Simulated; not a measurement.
Values are calculated unless marked as measured or tabulated.
Valence configurations of Cn I (all share [Rn]). Code: a radial shooting solver on a logarithmic mesh with Libxc functionals. Model: scalar-relativistic Kohn-Sham, PBE, spin-polarised, spherical densities, finite nucleus; open shells are filled with parallel spins first (spin-orbit coupling, left out, can overturn this in heavy ions); Fermi nuclear charge, rms radius 6.07 fm (estimated from 0.836 A^(1/3) + 0.57 fm). Energies are relative to 5f14 6d10 7s2; eigenvalues in eV for spin up.

valence,E (eV),moment (Bohr magnetons),e(5f),e(6d),e(7p),e(7s)
5f14 6d10 7s2,0.000,0,-72.549,-8.090,-,-9.266
5f14 6d9.5 7s2 7p0.5,3.815,1,-74.942,-10.146,-1.740,-10.847
5f14 6d9 7s2 7p1,8.064,2,-77.164,-11.999,-2.423,-12.216
5f14 6d10 7s1 7p1,8.365,2,-75.159,-10.732,-2.355,-11.688
5f13 6d10 7s2 7p1,76.315,2,-84.117,-12.849,-2.385,-12.307
5f13 6d9 7s1 7p3,97.181,6,-90.475,-18.341,-4.621,-16.485
5f13 6d8.5 7s1.5 7p3,98.527,6,-91.643,-19.083,-4.687,-16.790
5f12 6d10 7s2 7p2,161.93,4,-95.648,-17.409,-3.628,-14.971
5f12 6d10 7s1 7p3,172.26,6,-97.629,-19.355,-4.635,-16.676
5f11 6d10 7s2 7p3,256.99,6,-107.31,-21.970,-4.772,-17.486

A standard periodic table (an extrapolation for this element) lists [Rn] 5f14 6d10 7s2 as the ground configuration; this level of theory agrees among the configurations tried. The energies are those of spherical high-spin densities, not of single terms.

Cost: 10 timed runs behind this needed 0.38 to 0.41 s of wall time each (median 0.4 s), on one thread (processor not recorded).
